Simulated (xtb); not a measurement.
xtb input (GFN2-xTB):

```bash
xtb mol.xyz --gfn 2 --ohess tight --chrg 0 --uhf 6
```
mol.xyz:
```
2

Mn    -0.00774243    -0.03933152    -0.82919555
H     -0.03510147    -0.01310595     0.89900061
```

End of the output:

```
    mode    ω/cm⁻¹     T·S(HO)/kcal·mol⁻¹    T·S(FR)/kcal·mol⁻¹   T·S(vib)
   ------------------------------------------------------------------------
   ------------------------------------------------------------------------

   temp. (K)  partition function   enthalpy   heat capacity  entropy
                                   cal/mol     cal/K/mol   cal/K/mol   J/K/mol
 298.15  VIB   1.00                    4.322      0.099      0.017
         ROT   32.1                  592.502      1.987      8.881
         INT   32.1                  596.824      2.087      8.898
         TR   0.405E+27             1481.254      4.968     37.970
         TOT                        2078.0776     7.0547    46.8672   196.0923

       T/K    H(0)-H(T)+PV         H(T)/Eh          T*S/Eh         G(T)/Eh
   ------------------------------------------------------------------------
    298.15    0.331163E-02    0.654321E-02    0.222681E-01   -0.157249E-01
   ------------------------------------------------------------------------

         :::::::::::::::::::::::::::::::::::::::::::::::::::::
         ::                  THERMODYNAMIC                  ::
         :::::::::::::::::::::::::::::::::::::::::::::::::::::
         :: total free energy          -2.970117048964 Eh   ::
         ::.................................................::
         :: total energy               -2.954392141207 Eh   ::
         :: zero point energy           0.003231578308 Eh   ::
         :: G(RRHO) w/o ZPVE           -0.018956486066 Eh   ::
         :: G(RRHO) contrib.           -0.015724907758 Eh   ::
         :::::::::::::::::::::::::::::::::::::::::::::::::::::

optimized geometry written to: xtbopt.xyz

           -------------------------------------------------
          | TOTAL ENERGY               -2.954392141207 Eh   |
          | TOTAL ENTHALPY             -2.947848935468 Eh   |
          | TOTAL FREE ENERGY          -2.970117048964 Eh   |
          | GRADIENT NORM               0.000184998566 Eh/α |
          | HOMO-LUMO GAP               0.000000027409 eV   |
           -------------------------------------------------
Note: The following floating-point exceptions are signalling: IEEE_DIVIDE_BY_ZERO IEEE_UNDERFLOW_FLAG IEEE_DENORMAL
normal termination of xtb

------------------------------------------------------------------------
------------------------------------------------------------------------
 total:
 SCF:
 ANC optimizer:
 analytical hessian:
```
